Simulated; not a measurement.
Es XVIII, 82 electrons, occupied as [Hg] 5f2. All-electron calculation, scalar-relativistic Kohn-Sham, LDA (Slater exchange, Perdew-Wang correlation), spin-polarised, spherical densities, point nucleus; open shells are filled with parallel spins first (spin-orbit coupling, left out, can overturn this in heavy ions). Program: a radial shooting solver on a logarithmic mesh with Libxc functionals.

Radial electron density D(r) = 4 pi r^2 rho(r):

r (bohr),D(r) (e/bohr),spin D(r)
0.002346,82.24,-0.000138
0.002709,93.14,-0.000156
0.003104,103.7,-0.000174
0.003585,114.7,-0.000195
0.004107,124.5,-0.000217
0.004705,133.1,-0.000242
0.005434,140.4,-0.000275
0.006225,145.0,-0.000318
0.00719,146.9,-0.000381
0.008237,145.8,-0.000469
0.009437,142.3,-0.000596
0.0109,136.8,-0.000789
0.01249,131.4,-0.00104
0.01442,127.6,-0.00140
0.01652,128.0,-0.00181
0.01893,133.7,-0.00228
0.02186,146.2,-0.00278
0.02504,162.4,-0.00317
0.02892,180.7,-0.00335
0.03314,194.1,-0.00316
0.03796,199.2,-0.00242
0.04384,193.5,-0.000683
0.05023,180.1,0.00266
0.05755,165.5,0.00943
0.06646,158.1,0.0245
0.07614,163.6,0.0531
0.08794,179.4,0.110
0.1007,192.3,0.202
0.1154,191.2,0.339
0.1333,170.8,0.531
0.1527,143.6,0.731
0.1764,124.7,0.909
0.2021,125.9,0.976
0.2315,138.2,0.884
0.2674,143.6,0.609
0.3063,129.1,0.266
0.3538,98.25,0.00831
0.4053,70.13,0.0719
0.4643,54.02,0.555
0.5363,48.67,1.45
0.6144,46.06,2.37
0.7096,39.30,3.01
0.8129,29.39,3.04
0.9314,19.26,2.54
1.076,10.79,1.70
1.232,5.457,0.938
1.423,2.205,0.389
1.63,0.7410,0.130
1.868,0.1865,0.0320
2.157,0.02959,0.00504
2.472,0.003422,0.000592
2.854,0.0002091,0.0000380

D(r) has 4 maxima, at r = 0.00731, 0.0380, 0.107, 0.259 bohr, and minima at 0.0153, 0.0670, 0.187 bohr, inside which lie 1.81, 10.73, 30.13 electrons.

Run time: the run behind this needed 0.39 s (wall time) on one thread (processor not recorded).
